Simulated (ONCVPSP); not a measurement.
BLYP ONCV dataset for protactinium, scalar-relativistic all-electron reference.

The input file (ONCVPSP 4.0.1):

```
# ATOM AND REFERENCE CONFIGURATION
# atsym  z   nc   nv     iexc    psfile
  Pa 91.00   13    4  -106131      upf
#
#   n    l    f
    1    0    2.00
    2    0    2.00
    2    1    6.00
    3    0    2.00
    3    1    6.00
    3    2   10.00
    4    0    2.00
    4    1    6.00
    4    2   10.00
    4    3   14.00
    5    0    2.00
    5    1    6.00
    5    2   10.00
    5    3    2.00
    6    0    2.00
    6    1    6.00
    6    2    1.00
#
# PSEUDOPOTENTIAL AND OPTIMIZATION
# lmax
    3
#
#   l,   rc,      ep,       ncon, nbas, qcut
    0    2.10    0.00    3    6    4.60
    1    2.30    0.00    4    9    5.10
    2    3.95    0.00    3    8    4.60
    3    2.10    0.00    4    9    6.90
#
# LOCAL POTENTIAL
# lloc, lpopt,  rc(5),   dvloc0
    0    5    2.10    0.00
#
# VANDERBILT-KLEINMAN-BYLANDER PROJECTORs
# l, nproj, debl
    0    0    3.60
    1    1    3.70
    2    1    2.60
    3    2    3.10
#
# MODEL CORE CHARGE
# icmod, fcfact, rcfact
    3    4.50    1.55
#
# LOG DERIVATIVE ANALYSIS
# epsh1, epsh2, depsh
   -4.00    5.00    0.02
#
# OUTPUT GRID
# rlmax, drl
    6.00    0.01
#
# TEST CONFIGURATIONS
# ncnf
    4
# nvcnf
#   n    l    f
    5
    5    3    2.00
    6    0    2.00
    6    1    6.00
    6    2    1.00
    7    0    2.00
#
    5
    5    3    2.00
    6    0    2.00
    6    1    6.00
    6    2    1.00
    7    0    1.00
#
    4
    5    3    2.00
    6    0    2.00
    6    1    6.00
    6    2    0.00
#
    6
    5    3    2.00
    6    0    2.00
    6    1    6.00
    6    2    1.00
    7    0    1.00
    7    1    1.00
#
```

Command:

```bash
oncvpsp.x < Pa.dat > Pa.out
```

The program printed (shortened: citation, most of the input echo, consistency checks and plot data are left out):

```
ONCVPSP  (Optimized Norm-Conservinng Vanderbilt PSeudopotential)
scalar-relativistic version 4.0.1

#   n    l    f        energy (Ha)
    1    0    2.00    -4.1555072E+03
    2    0    2.00    -7.7409617E+02
    2    1    6.00    -6.4515828E+02
    3    0    2.00    -1.9502306E+02
    3    1    6.00    -1.5915046E+02
    3    2   10.00    -1.2760703E+02
    4    0    2.00    -4.9657050E+01
    4    1    6.00    -3.7941011E+01
    4    2   10.00    -2.6004074E+01
    4    3   14.00    -1.3284719E+01
    5    0    2.00    -1.1294645E+01
    5    1    6.00    -7.7001824E+00
    5    2   10.00    -3.8852874E+00
    5    3    2.00    -5.4765844E-01
    6    0    2.00    -2.1460738E+00
    6    1    6.00    -1.2863587E+00
    6    2    1.00    -5.1268638E-01

Reference configufation results
  iterations    21
  all-electron total energy (Ha)   -2.72064837D+04

Begin loop to  construct optimized pseudo wave functions
and semi-local pseudopoentials for all angular momenta

Calculating optimized projector #   1

 for l=   0

    Fraction of norm inside rc  0.889351
    Optimizing pswf for qcut=   4.60 a_B^-1,  ecut=  10.58 Ha
    Residual kinetic energy error=  1.56D-04 Ha

    Energy error per electron        Cutoff
         Ha          eV             Ha
         0.01000     0.27211        6.80
         0.00100     0.02721        8.93
         0.00010     0.00272       13.59
         0.00001     0.00027       35.26

Calculating optimized projector #   1

 for l=   1

    Fraction of norm inside rc  0.789149
    Optimizing pswf for qcut=   5.10 a_B^-1,  ecut=  12.99 Ha
    Residual kinetic energy error=  2.95D-05 Ha

    Energy error per electron        Cutoff
         Ha          eV             Ha
         0.01000     0.27211        6.38
         0.00100     0.02721        9.70
         0.00010     0.00272       11.80
         0.00001     0.00027       27.04

Calculating optimized projector #   1

 for l=   2

    Fraction of norm inside rc  0.863334
    Optimizing pswf for qcut=   4.60 a_B^-1,  ecut=  10.60 Ha
    Residual kinetic energy error=  1.69D-10 Ha

    Energy error per electron        Cutoff
         Ha          eV             Ha
         0.01000     0.27211        3.39
         0.00100     0.02721        4.73
         0.00010     0.00272        5.94
         0.00001     0.00027        6.92

   Wellstate for l =  3  n =  8
     eigenvalue =   2.5523
     asymptotic potential =   3.0523
     half-point radius =  4.1639

Calculating optimized projector #   1

 for l=   3

    Fraction of norm inside rc  0.812231
    Optimizing pswf for qcut=   6.91 a_B^-1,  ecut=  23.87 Ha
    Residual kinetic energy error=  2.62D-04 Ha

    Energy error per electron        Cutoff
         Ha          eV             Ha
         0.01000     0.27211       18.94
         0.00100     0.02721       22.31
         0.00010     0.00272       39.79
         0.00001     0.00027       79.99

Calculating optimized projector #   2

 for l=   3

    Fraction of norm inside rc  0.122989
    Optimizing pswf for qcut=   6.91 a_B^-1,  ecut=  23.87 Ha
    Residual kinetic energy error=  2.54D-03 Ha

    Energy error per electron        Cutoff
         Ha          eV             Ha
         0.01000     0.27211       21.44
         0.00100     0.02721       32.39
         0.00010     0.00272       91.75
         0.00001     0.00027      103.75

Construct Vanderbilt / Kleinmman-Bylander projectors

B matrix Hermiticity error, ll=   3
   1   2    2.9090E-04

  Orthonormal projector coefficients -8.3840E+00 -3.5107E+00

Model core correction analysis
  based on d2Exc/dn_idn_j

d2excae - all-electron derivatives

   -1.437782D-02   -1.552429D-02   -1.305697D-02   -7.638315D-03
   -1.552413D-02   -2.146653D-02   -1.757389D-02   -6.937618D-03
   -1.305676D-02   -1.757383D-02   -1.924119D-02   -1.253261D-02
   -7.637763D-03   -6.937240D-03   -1.253198D-02   -1.995167D-02

d2excps - pseudofunction derivatives with no core correction

   -2.985495D-02   -2.874516D-02   -2.045193D-02   -9.329705D-03
   -2.874506D-02   -3.167490D-02   -2.171915D-02   -8.349732D-03
   -2.045245D-02   -2.171963D-02   -2.165193D-02   -1.355886D-02
   -9.329201D-03   -8.349448D-03   -1.355831D-02   -2.026726D-02

rms 2nd derivative error    7.309315E-03

rmatch, rhocmatch    1.2728    4.0498

Teter function model core charge with specified parameters

d2excps - pseudofunction derivatives with core correction

   -1.779823D-02   -1.710383D-02   -1.417897D-02   -7.785527D-03
   -1.710385D-02   -1.783592D-02   -1.479677D-02   -6.650913D-03
   -1.417892D-02   -1.479672D-02   -1.633064D-02   -1.147630D-02
   -7.785105D-03   -6.650619D-03   -1.147575D-02   -1.876516D-02

rms 2nd derivative error    1.938621E-03

Pseudoatom total energy  -42.748882

Diagnostic tests using Vanderbilt-Kleinman-Bylander pseudopotentials
  1 or more projectors used as specified by nproj input data

   l    rcore       rmatch      e in        delta e   norm test  slope test

   0   2.1037260   2.1675997  -2.1460738   0.0000118   1.0000173   1.0000258

   1   2.3012240   2.3710941  -1.2863587  -0.0000027   0.9999970   1.0000051

   2   3.9662048   4.0866274  -0.5126864  -0.0000006   0.9999981   1.0000006

   3   2.1037260   2.1675997  -0.5476584  -0.0000173   1.0000325   0.9999962
   3   2.1037260   2.1675997   2.5523416   0.0000115   1.0003030   1.0003030

 Testing for bound ghosts
   n   l    E NL Schr. Eq   E Basis Diag.   E Cutoff

   2   1       -1.286361       -1.286340     57.27

   3   2       -0.512687       -0.512621     16.49

   4   3       -0.547676       -0.547283    111.61

 Testing for highly-localized positive-energy ghosts
       l    <radius>/rc     E Basis Diag.   E Cutoff

Test configuration 0

   n   l     f        eae           eps        diff
   1   0  2.0000-4155.50721484
   2   0  2.0000 -774.09617168
   2   1  6.0000 -645.15828297
   3   0  2.0000 -195.02306058
   3   1  6.0000 -159.15046383
   3   2 10.0000 -127.60702988
   4   0  2.0000  -49.65704965
   4   1  6.0000  -37.94101053
   4   2 10.0000  -26.00407407
   4   3 14.0000  -13.28471884
   5   0  2.0000  -11.29464525
   5   1  6.0000   -7.70018240
   5   2 10.0000   -3.88528741
   5   3  2.0000   -0.54765844   -0.54767578   -1.73D-05
   6   0  2.0000   -2.14607378   -2.14606200    1.18D-05
   6   1  6.0000   -1.28635869   -1.28636139   -2.70D-06
   6   2  1.0000   -0.51268638   -0.51268695   -5.66D-07

    Total energies and differences
      AE_ref= -2.72064837D+04  AE_tst= -2.72064837D+04  dif=  0.00D+00
      PS_ref= -4.27488821D+01  PS_tst= -4.27488821D+01  dif=  3.55D-13
      PSP excitation error= -3.55D-13

Test configuration 1

psatom: WARNING lschvkbb convergence error n,l,iter=   4   3  49
ea(ii),et,emin,emax -8.245232E-02 -7.420709E-02 -7.420709E-02 -7.420709E-02
run_config: WARNING for fully non-local PS atom, stg. 2
 WARNING no output for configuration 2

Test configuration 2

   n   l     f        eae           eps        diff
   1   0  2.0000-4155.24994469
   2   0  2.0000 -773.84011494
   2   1  6.0000 -644.90220343
   3   0  2.0000 -194.76757198
   3   1  6.0000 -158.89497751
   3   2 10.0000 -127.35154745
   4   0  2.0000  -49.40155301
   4   1  6.0000  -37.68552793
   4   2 10.0000  -25.74862524
   4   3 14.0000  -13.02932911
   5   0  2.0000  -11.03958145
   5   1  6.0000   -7.44517330
   5   2 10.0000   -3.63039547
   5   3  2.0000   -0.29600908   -0.27452132    2.15D-02
   6   0  2.0000   -1.89170886   -1.86849676    2.32D-02
   6   1  6.0000   -1.03439043   -1.01553846    1.89D-02
   6   2  1.0000   -0.28288946   -0.27105586    1.18D-02
   7   0  1.0000   -0.33439391   -0.36450452   -3.01D-02

    Total energies and differences
      AE_ref= -2.72064837D+04  AE_tst= -2.72069201D+04  dif= -4.36D-01
      PS_ref= -4.27488821D+01  PS_tst= -4.32255748D+01  dif= -4.77D-01
      PSP excitation error=  4.02D-02

Test configuration 3

   n   l     f        eae           eps        diff
   1   0  2.0000-4155.85627448
   2   0  2.0000 -774.44629317
   2   1  6.0000 -645.50842443
   3   0  2.0000 -195.37138373
   3   1  6.0000 -159.49875761
   3   2 10.0000 -127.95562133
   4   0  2.0000  -50.00474823
   4   1  6.0000  -38.28865632
   4   2 10.0000  -26.35170976
   4   3 14.0000  -13.63219951
   5   0  2.0000  -11.64092548
   5   1  6.0000   -8.04624447
   5   2 10.0000   -4.23132125
   5   3  2.0000   -0.88453425   -0.88472520   -1.91D-04
   6   0  2.0000   -2.48849237   -2.48784110    6.51D-04
   6   1  6.0000   -1.61880371   -1.61969917   -8.95D-04

    Total energies and differences
      AE_ref= -2.72064837D+04  AE_tst= -2.72058276D+04  dif=  6.56D-01
      PS_ref= -4.27488821D+01  PS_tst= -4.20919882D+01  dif=  6.57D-01
      PSP excitation error= -8.61D-04

Test configuration 4

   n   l     f        eae           eps        diff
   1   0  2.0000-4155.07867493
   2   0  2.0000 -773.66931530
   2   1  6.0000 -644.73137112
   3   0  2.0000 -194.59700918
   3   1  6.0000 -158.72441166
   3   2 10.0000 -127.18098957
   4   0  2.0000  -49.23100847
   4   1  6.0000  -37.51498373
   4   2 10.0000  -25.57809038
   4   3 14.0000  -12.85881327
   5   0  2.0000  -10.86913579
   5   1  6.0000   -7.27471048
   5   2 10.0000   -3.45991463
   5   3  2.0000   -0.12600028   -0.10471674    2.13D-02
   6   0  2.0000   -1.72120898   -1.69809474    2.31D-02
   6   1  6.0000   -0.86390174   -0.84513047    1.88D-02
   6   2  1.0000   -0.11939495   -0.10829647    1.11D-02
   7   0  1.0000   -0.17897894   -0.20537817   -2.64D-02
   7   1  1.0000   -0.05999963   -0.05817252    1.83D-03

    Total energies and differences
      AE_ref= -2.72064837D+04  AE_tst= -2.72070450D+04  dif= -5.61D-01
      PS_ref= -4.27488821D+01  PS_tst= -4.33484473D+01  dif= -6.00D-01
      PSP excitation error=  3.82D-02
```

The run took about 3.9 s on one core of a shared server CPU.
